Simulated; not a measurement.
The nobelium ion No+, configuration [Rn] 5f14 7s1.

Calculated with a radial shooting solver on a logarithmic mesh with Libxc functionals: scalar-relativistic Kohn-Sham, PBE, spin-polarised, spherical densities, finite nucleus; open shells are filled with parallel spins first (spin-orbit coupling, left out, can overturn this in heavy ions); Fermi nuclear charge, rms radius 5.9 fm (estimated from 0.836 A^(1/3) + 0.57 fm).

Energy parts (Ry):
part                        energy
total                  -73082.8166
kinetic                 90311.9431
electron-nucleus      -189020.5916
Hartree                 26768.6821
exchange-correlation    -1142.8502

Orbitals (lengths in bohr, moments of r in powers of bohr; r(max) is where P^2 peaks):
| orbital | occ. | eigenvalue (Ry) | r(max) | <r> |
|---|---|---|---|---|
| 1s up | 1 | -11020.75 | 0.006633 | 0.01161 |
| 1s down | 1 | -11020.75 | 0.006633 | 0.01161 |
| 2s up | 1 | -2147.594 | 0.04084 | 0.04870 |
| 2s down | 1 | -2147.594 | 0.04084 | 0.04870 |
| 2p up | 3 | -1709.804 | 0.03612 | 0.04691 |
| 2p down | 3 | -1709.804 | 0.03612 | 0.04691 |
| 3s down | 1 | -559.6222 | 0.1166 | 0.1261 |
| 3s up | 1 | -559.6221 | 0.1166 | 0.1261 |
| 3p down | 3 | -440.8533 | 0.1221 | 0.1329 |
| 3p up | 3 | -440.8532 | 0.1221 | 0.1329 |
| 3d down | 5 | -353.8575 | 0.1004 | 0.1216 |
| 3d up | 5 | -353.8575 | 0.1004 | 0.1216 |
| 4s up | 1 | -150.8962 | 0.2585 | 0.2703 |
| 4s down | 1 | -150.8960 | 0.2585 | 0.2703 |
| 4p up | 3 | -112.2753 | 0.2815 | 0.2959 |
| 4p down | 3 | -112.2749 | 0.2815 | 0.2959 |
| 4d up | 5 | -79.11554 | 0.2839 | 0.3056 |
| 4d down | 5 | -79.11516 | 0.2839 | 0.3056 |
| 4f up | 7 | -46.01504 | 0.2421 | 0.2945 |
| 4f down | 7 | -46.01481 | 0.2421 | 0.2945 |
| 5s down | 1 | -35.19631 | 0.5236 | 0.5456 |
| 5s up | 1 | -35.19611 | 0.5236 | 0.5456 |
| 5p down | 3 | -22.74060 | 0.5884 | 0.6212 |
| 5p up | 3 | -22.74028 | 0.5884 | 0.6212 |
| 5d up | 5 | -11.28590 | 0.6544 | 0.7161 |
| 5d down | 5 | -11.28586 | 0.6544 | 0.7160 |
| 6s up | 1 | -5.19614 | 1.097 | 1.207 |
| 6s down | 1 | -5.19295 | 1.096 | 1.206 |
| 6p up | 3 | -2.40533 | 1.353 | 1.564 |
| 6p down | 3 | -2.39309 | 1.351 | 1.556 |
| 5f up | 7 | -0.94350 | 0.7847 | 1.057 |
| 5f down | 7 | -0.93966 | 0.7845 | 1.051 |
| 7s up | 1 | -0.74239 | 2.941 | 3.403 |
| 7s down | 0 | -0.68024 | 2.923 | 3.353 |

The highest occupied level is 7s up at -10.101 eV. For comparison, the ionisation energy in NIST's Atomic Spectra Database is 12.93 eV (theoretical). In exact Kohn-Sham theory the highest level is minus the ionisation energy, but local and semilocal functionals leave it too shallow, through self-interaction and a potential that decays too fast; potentials with the right tail come closer. The density falls to 0.001 e/bohr^3 at r = 4.28 bohr. Summed over all electrons, <r^2> = 64.86 bohr^2, which gives a Langevin (diamagnetic) susceptibility term of -51.4 x 10^-6 cm^3/mol. The spin density at the nucleus is 384.5 e/bohr^3 (1s 1.2, 2s 0.3, 3s 0.3, 4s -0.2, 5s 0.7, 6s -5.2, 7s 387.4).

Timing: the run behind this took 0.36 s on one thread (processor not recorded).
